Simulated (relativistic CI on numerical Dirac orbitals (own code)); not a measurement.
# Electric-dipole transitions in Ra²⁹⁺

Computed by Dirac-Coulomb-Breit CI, KLI orbitals optimised for each configuration, model QED (radiative potential, 1s self-energy scaled to tabulated hydrogen-like ionisation energies), unscaled Slater integrals (own radial code, finite nucleus).

Configuration list (outside the closed core [Ar] 3d10): 4s2 4p6 4d10 4f13, 4s2 4p6 4d10 4f12 5s, 4s2 4p6 4d10 4f11 5s2, 4s2 4p6 4d9 4f14, 4s2 4p6 4d10 4f12 5p, 4s2 4p6 4d10 4f11 5s 5p, 4s2 4p6 4d10 4f11 5p2, 4s2 4p6 4d10 4f12 5d, 4s2 4p6 4d10 4f11 5s 5d, 4s2 4p5 4d10 4f14, 4s2 4p6 4d9 4f12 5s2, 4s2 4p6 4d10 4f12 6s, 4s 4p6 4d10 4f14, 4s2 4p6 4d9 4f13 5p, 4s2 4p6 4d8 4f14 5s, 4s2 4p6 4d10 4f12 5g. Levels of other configurations are missing.

| λ vac (nm) | Lower | Upper | A (s⁻¹) | E lower (cm⁻¹) | E upper (cm⁻¹) |
| --- | --- | --- | --- | --- | --- |
| 3.8075 | 4s2 4p6 4d10 4f13 2F°_7/2 [1] | 4s2 4p6 4d9 4f14 2D_5/2 [199] | 2.50e+12 | 0 | 2626407 |
| 10.194 | 4s2 4p6 4d10 4f12 5s 2I_13/2 [18] | 4s2 4p6 4d10 4f12 5p 2I°_13/2 [94] | 1.78e+11 | 1107633 | 2088599 |
| 10.250 | 4s2 4p6 4d10 4f12 5s 4H_13/2 [3] | 4s2 4p6 4d10 4f12 5p 4H°_13/2 [54] | 1.70e+11 | 969517 | 1945160 |
| 10.289 | 4s2 4p6 4d10 4f12 5s 4F_9/2 [5] | 4s2 4p6 4d10 4f12 5p 4G°_11/2 [58] | 1.48e+11 | 983931 | 1955872 |
| 10.302 | 4s2 4p6 4d10 4f12 5s 2D_5/2 [8] | 4s2 4p6 4d10 4f12 5p 2F°_7/2 [63] | 2.04e+11 | 1025357 | 1996083 |
| 10.374 | 4s2 4p6 4d10 4f12 5s 2H_11/2 [4] | 4s2 4p6 4d10 4f12 5p 4H°_13/2 [54] | 9.34e+10 | 981193 | 1945160 |
| 10.395 | 4s2 4p6 4d10 4f12 5s 4F_9/2 [5] | 4s2 4p6 4d10 4f12 5p 2G°_9/2 [55] | 1.43e+11 | 983931 | 1945891 |
| 10.400 | 4s2 4p6 4d10 4f12 5s 2G_7/2 [6] | 4s2 4p6 4d10 4f12 5p 2F°_5/2 [57] | 2.47e+11 | 991181 | 1952742 |
| 10.441 | 4s2 4p6 4d10 4f12 5s 2G_7/2 [6] | 4s2 4p6 4d10 4f12 5p 2F°_7/2 [56] | 1.70e+11 | 991181 | 1948919 |
| 10.442 | 4s2 4p6 4d10 4f12 5s 2G_9/2 [12] | 4s2 4p6 4d10 4f12 5p 2I°_11/2 [68] | 1.89e+11 | 1054840 | 2012485 |
| 10.491 | 4s2 4p6 4d10 4f12 5s 4H_13/2 [3] | 4s2 4p6 4d10 4f12 5p 4I°_15/2 [51] | 2.52e+11 | 969517 | 1922752 |
| 10.497 | 4s2 4p6 4d10 4f12 5s 2H_11/2 [4] | 4s2 4p6 4d10 4f12 5p 2G°_9/2 [53] | 2.36e+11 | 981193 | 1933882 |
| 10.499 | 4s2 4p6 4d10 4f12 5s 2H_9/2 [22] | 4s2 4p6 4d10 4f12 5p 2I°_11/2 [86] | 2.25e+11 | 1119929 | 2072429 |
| 10.499 | 4s2 4p6 4d10 4f12 5s 2H_11/2 [4] | 4s2 4p6 4d10 4f12 5p 4G°_11/2 [52] | 1.10e+11 | 981193 | 1933671 |
| 10.509 | 4s2 4p6 4d10 4f12 5s 4H_11/2 [10] | 4s2 4p6 4d10 4f12 5p 4I°_13/2 [62] | 2.46e+11 | 1040503 | 1992051 |
| 10.529 | 4s2 4p6 4d10 4f12 5s 4F_9/2 [5] | 4s2 4p6 4d10 4f12 5p 4G°_11/2 [52] | 1.08e+11 | 983931 | 1933671 |
| 10.578 | 4s2 4p6 4d10 4f12 5s 2I_13/2 [18] | 4s2 4p6 4d10 4f12 5p 2K°_15/2 [78] | 2.47e+11 | 1107633 | 2052983 |
| 10.605 | 4s2 4p6 4d10 4f12 5s 2I_11/2 [19] | 4s2 4p6 4d10 4f12 5p 2H°_9/2 [77] | 2.37e+11 | 1108021 | 2050963 |
| 20.073 | 4s2 4p6 4d10 4f12 5s 4H_13/2 [3] | 4s2 4p6 4d10 4f12 5p 4G°_11/2 [27] | 2.74e+10 | 969517 | 1467694 |
| 20.297 | 4s2 4p6 4d10 4f12 5s 2H_11/2 [4] | 4s2 4p6 4d10 4f12 5p 2I°_13/2 [28] | 2.10e+10 | 981193 | 1473885 |

Terms are leading LS components. Brackets give the number of a level in order of energy, since labels repeat. The list gives strong lines, with weight on those to low levels, without lines whose two gauges differ by over a factor of 2.5, among the lowest 200 of 2491 levels, so that lines to higher ones, which can be the strongest, are missing. Levels whose partners in the same complex of configurations lie outside the list can be far off, and so can their lines. Rates are taken at the computed energies, electric ones in the length gauge.

At this charge energies of transitions that change n are usually good to better than 1 %, and those within a shell (Δn = 0) to a few per cent.

From the table, what is the radiative lifetime of 4s2 4p6 4d10 4f12 5p 4H°_13/2?

The listed rates from this level add up to about 2.64e+11 s⁻¹, 99 % of its decay; with all channels τ = 3.76e-12 s.

LS names give the leading component of a level, which can be under half, so a name can repeat, a term be missing and a line seem to break the LS rules.

Cost: the run behind this took 3.1 s on one thread (processor not recorded).
